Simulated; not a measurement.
Initial-state core-level shifts of the curium ion Cm+ when its valence configuration changes from [Rn] 5f7 7s2. All-electron calculation, non-relativistic Kohn-Sham, TPSS, spin-polarised, spherical densities, point nucleus; open shells are filled with parallel spins first (spin-orbit coupling, left out, can overturn this in heavy ions); meta-GGA in the generalised Kohn-Sham scheme; relativity is left out, which matters for an element this heavy. Program: a radial shooting solver on a logarithmic mesh with Libxc functionals. Shifts are changes of the shell-averaged eigenvalues in eV (positive: less bound); the change of the density at the nucleus, which sets a Mossbauer isomer shift, is in e/bohr^3, on a base of 6.397e+05.

valence                   1s       3d       5s       5d  density at nucleus
5f6 7s2 7p1           -9.990  -10.717  -10.076   -9.696              +20.06
5f5.5 6d0.5 7s2 7p1  -13.262  -14.371  -13.366  -12.768              +27.46
5f5.5 6d1.5 7s1 7p1  -10.177  -11.266  -10.315   -9.701               +8.63
5f6.5 6d0.5 7s2       -3.124   -3.465   -3.189   -2.998               +7.09
5f6 6d0.5 7s2 7p0.5   -8.153   -8.867   -8.254   -7.867              +17.07
5f8 7s1               +8.433   +9.039   +8.622   +8.301              -26.48
5f5.5 6d0.5 7s1 7p2  -13.811  -14.930  -13.919  -13.315              +12.74
5f7 6d1 7s1           +2.810   +2.821   +2.815   +2.841              -14.49
5f6.5 6d0.5 7s1 7p1   -3.808   -4.157   -3.875   -3.678               -4.94

Time and hardware: 10 timed runs behind this needed 0.26 to 0.32 s of wall time each (median 0.29 s), on one thread (processor not recorded).
